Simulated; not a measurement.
`[OH][Ge]1([F])[CH2][O]1`, charge 0, multiplicity 1.

(1) Give a relaxed structure at PBE0-D4/def2-TZVP. (An estimate is asked.)

## Answers

(1) The calculation gave: 
Cartesian coordinates in Å:
```
O -0.3522 -0.4416 -2.0108
Ge 0.4350 -0.2479 -0.4659
F 1.9695 -0.9775 -0.6782
C -0.0607 0.6535 1.1013
O -0.4846 -0.7521 0.9884
H -1.3102 -0.4439 -1.9173
H 0.6814 0.8364 1.8769
H -0.8782 1.3730 1.1056
```

Wall-clock times of runs on this molecule (8 atoms): PBE0-D4/def2-TZVP relaxation, 75 s; PBE0-D4/def2-TZVP vibrational analysis, 3.7 min. They ran on 4 threads (processor not recorded). The program was a development build.
